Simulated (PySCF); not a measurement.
**Exercise with solution: chemical shift, span and skew from a shielding tensor**

Ga(F)(Cl)2(OH2) (Cl2FGaH2O), SMILES O.[Cl][Ga]([F])[Cl] (of its parts, which are bonded in the computed structure), neutral, multiplicity 1. Atoms are numbered in the order given.

```xyz
7

Ga     0.1926    -0.0373    -0.0665
F      1.6729    -0.9946    -0.2182
Cl    -0.1661     0.8505     1.8738
Cl    -0.5994     0.8511    -1.8489
O     -0.8389    -1.8152     0.2727
H     -1.1768    -1.8168     1.1847
H     -0.1270    -2.4798     0.2370
```

Geometry: B3LYP-D3(BJ)/def2-SVP. The structure was generated by enumeration; whether it is a known compound was not checked.

GIAO shieldings from PBE/pcSseg-1 (PySCF), non-relativistic, no solvent. The symmetric part of the tensor of F2 has the principal values 220.8, 281.1, 391.5 ppm. The same nucleus in CFCl3 has σ = 133.6 ppm at this level (PySCF, at its B3LYP-D3(BJ)/def2-TZVP geometry). Without spin–orbit terms, shifts of atoms bonded to Cl or Br come out too high.

**Question.** Work out the isotropic shielding, the ¹⁹F shift against CFCl3, the span and the skew.

**Answer.** 
σ(iso) = (σ11 + σ22 + σ33)/3 = 297.8 ppm. δ = σ(ref) − σ(iso) = 133.6 − (297.8) = -164.2 ppm.
Span Ω = σ33 − σ11 = 170.7 ppm. Skew κ = 3(σ(iso) − σ22)/Ω = 0.29. Tumbling in solution averages the tensor to δ; in a static solid the shielding alone would spread this spin-1/2 line over Ω.
